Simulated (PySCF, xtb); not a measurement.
C3H9NSi, SMILES [SiH3][C@H]1CCN1.

Harmonic wavenumbers (cm⁻¹) from GFN2-xTB in xtb at its own minimum, in rising order: 84, 95, 195, 281, 514, 548, 619, 754, 773, 780, 782, 803, 892, 989, 1020, 1063, 1075, 1099, 1120, 1175, 1219, 1229, 1262, 1277, 1305, 1476, 1494, 2235, 2268, 2294, 2855, 2888, 2949, 3006, 3019, 3381.

Question: What does PBE-D3(BJ)/def2-SVP in PySCF 2.14.0 give at its own minimum? (The exact figures need the calculation; the answer reports its results.)

Answer: 121, 145, 197, 289, 490, 599, 615, 713, 753, 871, 895, 906, 911, 920, 949, 1013, 1030, 1048, 1098, 1156, 1187, 1211, 1235, 1288, 1327, 1409, 1451, 2141, 2158, 2171, 2880, 2901, 2986, 3010, 3080, 3437. Paired by order, the mean absolute difference is 45 cm⁻¹ and the zero-point energies are 69.8 and 69.5 kcal/mol.
